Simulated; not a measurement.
Reactions of FH4NSn, SMILES `[NH2][SnH2][F]`.

Program: an electronic-structure code. Geometries: PBE0-D4/def2-TZVP. ΔE: electronic, gas phase. CBS: MP2 limit from def2 TZ/QZ plus the TZ coupled-cluster correction, frozen cores. This one scheme is used for every species. DFT in def2-TZVPP. No spin–orbit coupling; open shells (•) take unrestricted orbitals. Elements past krypton have def2 core potentials. For In, Sn outer-core shells are correlated without core-valence functions, which leaves a few kJ/mol of doubt a bond. Each species was taken in one conformer, which may not be the lowest.

```json
{"reaction": "`[NH2][SnH2][F]` + H₂O → `[OH][SnH2][F]` + NH₃", "CCSD(T)/CBS(def2) (kJ/mol)": "-19"}
{"reaction": "`[NH2][SnH2][F]` + `C=C[CH2][InH][Cl]` → `C=C[CH2][SnH2][F]` + `[NH2][InH][Cl]`", "CCSD(T)/CBS(def2) (kJ/mol)": "?"}
{"reaction": "`[NH2][SnH2][F]` + H₂ → `[NH2][SnH3]` + H–F", "CCSD(T)/CBS(def2) (kJ/mol)": "54"}
{"reaction": "`[NH2][SnH2][F]` + `F[C](F)F`• → `[NH2][SnH][F]`• + `FC(F)F`", "CCSD(T)/CBS(def2) (kJ/mol)": "-145"}
```

Q: Fill in the missing values. (An estimate is asked.)

A: the program gave: `[NH2][SnH2][F]` + `C=C[CH2][InH][Cl]` → `C=C[CH2][SnH2][F]` + `[NH2][InH][Cl]`: -8.9 kJ/mol.

Largest T1 diagnostic: 0.018, for `[NH2][SnH][F]`•.

Wall times of runs on species here (2 to 12 atoms): PBE0-D4/def2-TZVPP single point (13 runs), 0.05 to 4.5 s each; PBE0-D4/def2-TZVP vibrational analysis (12 runs), 0.15 s to 4 min each. They ran on 2 to 4 threads of various AMD EPYC and Arm Neoverse processors (where recorded). Some hosts were shared, so the times are rough. The program was a development build.
